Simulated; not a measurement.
Reaction (formal exchange of groups at a Y–N bond): `[NH2][Y]([OH])[OH]` + `O=CC(O)S` → `[OH][Y]([OH])[OH]` + `NC(S)C=O`

Computed with an electronic-structure code on PBE0-D4/def2-TZVP structures; ΔE is electronic, products minus reactants. CCSD(T)/CBS is the MP2 limit (def2-TZVPP, def2-QZVPP) plus CCSD(T) − MP2 in def2-TZVPP, frozen cores. Functionals use def2-TZVPP. B3LYP here is the variant with VWN-RPA as its local correlation; programs differ in this. def2 core potentials past Kr. For Y outer-core shells are correlated without core-valence functions, which leaves a few kJ/mol of doubt a bond. One conformer a species, not always the lowest.

**Question.** Is it downhill or uphill in electronic energy at CCSD(T)/CBS, and by how much? (Best estimate.)

**Answer.** Computed: Downhill: ΔE = -18.1 kcal/mol.

**Question.** What do these levels give: B3LYP-D4, r2SCAN, CCSD/def2-TZVPP, HF/def2-QZVPP, MP2/def2-QZVPP, SCS-MP2/def2-QZVPP? (Best estimate.)

**Answer.** The calculation gave: B3LYP-D4 -16.6, r2SCAN -15.3, CCSD/def2-TZVPP -18.0, HF/def2-QZVPP -19.5, MP2/def2-QZVPP -19.0, SCS-MP2/def2-QZVPP -19.1 kcal/mol.

Largest T1 diagnostic among the species: 0.015.

In def2-TZVPP, CCSD(T) changes the Hartree–Fock value by +2.0 kcal/mol (the triples alone add +0.7 kcal/mol) and MP2 changes it by +0.9 kcal/mol. From PBE to PBE0 (25 % exact exchange), in def2-TZVPP and without D4, ΔE moves by −1.7 kcal/mol.

Wall-clock times of runs on species here (7 to 10 atoms): PBE0-D4/def2-TZVPP single point (4 runs), 1.6 to 4 s each; MP2/def2-QZVPP single point (4 runs), 7 to 28 s each; PBE0-D4/def2-TZVP relaxation (4 runs), 19 to 41 s each; CCSD(T)/def2-TZVPP single point (4 runs), 67 s to 1.8 min each. They ran on 2 to 4 threads of various AMD EPYC, Arm Neoverse and Intel Xeon processors (where recorded). Some hosts were shared, and the program was a development build.
